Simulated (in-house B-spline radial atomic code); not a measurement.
**Neutral oganesson: [Rn] (5f5/2)5 (5f7/2)8 6d10 7s2 7p6 9s1 (an excited or competing configuration)**

Computed with an all-electron radial atomic-structure program (B-spline basis): Dirac-Hartree-Fock, average of the jj configuration, Fermi nucleus of rms radius 6.13519 fm.

Effective charges: Z_r = [3n² - l(l+1)]/(2<r>) from the radius, Z_e = n√(-2ε) from the energy, and Slater's rules. Values are occupation-weighted means over j. An effective charge above Z reflects the relativistic contraction of the inner shells.

```
shell  electrons   ε (eV)  <r> (bohr)     Z_r     Z_e  Slater
   1s          2  -222750    0.008824  169.99  127.95  117.70
   2s          2   -46794     0.03612  166.11  117.29  113.85
   2p          6   -35932     0.03712  134.68  102.78  113.85
   3s          2   -12846     0.09676  139.52   92.18  106.75
   3p          6  -9896.6       0.106  117.90   80.91  106.75
   3d         10    -7482      0.1016  103.36   70.35   96.85
   4s          2  -3859.9      0.2079  115.42   67.37   90.25
   4p          6  -2881.4      0.2332   98.61   58.21   90.25
   4d         10  -2002.2      0.2465   85.21   48.52   78.85
   4f         14  -1351.2      0.2332   77.18   39.86   67.45
   5s          2  -1107.5      0.4094   91.59   45.11   60.35
   5p          6  -769.56      0.4702   77.62   37.60   60.35
   5d         10  -447.09       0.535   64.49   28.66   46.85
   6s          2  -261.17      0.8058   67.01   26.29   29.20
   5f         13  -190.37      0.6092   51.71   18.70   35.80
   6p          6  -155.17       0.977   54.25   20.26   29.20
   6d         10    -55.2       1.272   40.08   12.09   15.85
   7s          2  -44.441       1.772   41.47   12.65    9.25
   7p          6  -19.121       2.429   29.84    8.30    9.25
   9s          1  -1.6248       12.85    9.45    3.11    1.00
```

The least bound orbital is 9s1/2 at -1.625 eV, and it is also the most diffuse (<r> = 12.85 bohr). The part-filled 5f shell lies below the filled 7p shell in orbital energy.

The run behind this took 6.8 s of wall time on one thread (processor not recorded).
